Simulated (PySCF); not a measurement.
Substituent chemical shifts

Parent skeleton `[CH3:1][O:2][SiH2:3][O:4][CH3:5]`; one hydrogen on atom 3 is replaced by X. Hydrogens on one atom are averaged.

How the numbers were obtained: PBE0-D3(BJ)/def2-SVP geometry, NMR shieldings at PBE0/pcSseg-1/GIAO, in PySCF 2.14.0 with density-fitted response routines (one conformer, fast rotation and ring inversion assumed for equivalent nuclei, no relativistic terms, in vacuum).

δ = σ(ref) − σ, references computed at the same level: ¹³C (184.41 ppm), ²⁹Si (351.99 ppm), ¹H (31.27 ppm) against TMS; ¹⁷O (334.56 ppm) against H2O.

Parent (X = H): C1/C5 53.2, O2/O4 35.4, Si3 -22.7, H(C1)/H(C5) 3.66, H(Si3) 4.54 ppm. Effects are Δδ = δ(X) − δ(H), positive for deshielding.

Question: Give Δδ (ppm) for X = 2-furyl, CHO, cPr, N=CH2.

Answer: 
| X | SMILES | C1/C5 | O2/O4 | Si3 | H(C1)/H(C5) | H(Si3) |
| --- | --- | --- | --- | --- | --- | --- |
| 2-furyl | CO[SiH](OC)c1ccco1 | -1.7 | -10.2 | -12.3 | +0.08 | +0.51 |
| CHO | CO[SiH](C=O)OC | -0.8 | -10.1 | -36.1 | +0.04 | -0.23 |
| cPr | CO[SiH](OC)C1CC1 | -1.9 | -13.9 | +8.5 | -0.08 | +0.29 |
| N=CH2 | C=N[SiH](OC)OC | -1.7 | -12.3 | -25.0 | +0.03 | +0.31 |

Question: Which position responds most, and to which substituents?

Answer: Si3: from -36.1 ppm with CHO to +8.5 ppm with cPr.

Unscaled 17O shifts of doubly bonded oxygen tend to come out too high, by tens of ppm or more. Experimental scales use liquid or dissolved standards, which lie at an offset from isolated H2O (liquid H2O: subtract about 36 ppm).

Time and hardware: 5 timed runs behind this (PBE0/pcSseg-1 NMR shielding; inputs of 13 to 20 atoms) took 21 to 91 s of wall time each (median 24 s), on one thread of various Arm Neoverse and Intel Xeon processors. The hosts were shared with other jobs, which can slow a run.
